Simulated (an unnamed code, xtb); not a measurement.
One start relaxed at several levels (xtb for GFN2-xTB, else the unnamed code in def2-TZVP; correlated levels with the program's default frozen cores; the unnamed code runs restricted): [Al(Me)(OSiH3)]+ (intended: SMILES [CH3][Al+][O][SiH3]), every atom displaced at random, sigma 0.10 A.

```xyz
10

Al     0.0127     0.2999     0.6755
C     -0.4743     0.2962     2.6346
H      0.4088    -0.1219     3.3153
H     -1.2905    -0.2417     2.6072
H     -0.6711     1.3418     2.9235
O      0.3584     0.0496    -0.9112
Si     0.3274    -0.5231    -2.6570
H      0.3243    -1.7349    -2.8010
H      1.7332     0.1891    -2.8064
H     -0.7288     0.4449    -2.9806
```
Charge +1, spin multiplicity 1.

MP2 started from a stationary point reached with B3LYP (VWN5)/def2-TZVP. Bonds are judged by distance (1.2 times the sum of covalent radii, 1.32 for bridging hydrogen, 1.5 where pieces are held stiffly; atoms across a flat four-ring of two O, N, S or halogen bridges, and doubly bridged s-block atoms, are not joined).

| level | first stationary point | lowering from it (kcal/mol) | final structure | point group | Al–C bonds (Å) | Al–O bonds (Å) | O–Si bonds (Å) | lowest mode (cm⁻¹) | rough cost (core-s, shared machine) |
|---|---|---|---|---|---|---|---|---|---|
| GFN2-xTB | not proven a minimum (small imaginary modes left: 14i cm⁻¹) | 0.0 | same bonds | C3 | 1.962 | 1.618 | 1.749 | 14i | - |
| PBE | very flat minimum (lowest mode 3i cm⁻¹; its symmetry is not resolved) | 0.0 | same bonds | C3 | 1.918 | 1.630 | 1.711 | 3i | 200 |
| B3LYP (VWN5) | very flat minimum (lowest mode 3i cm⁻¹; its symmetry is not resolved) | 0.0 | same bonds | C3 | 1.914 | 1.619 | 1.700 | 3i | 300 |
| MP2 | not proven a minimum (small imaginary modes left: 12i cm⁻¹) | 0.0 | same bonds | C3 | 1.909 | 1.624 | 1.702 | 12i | 600 (from a pre-relaxed start) |
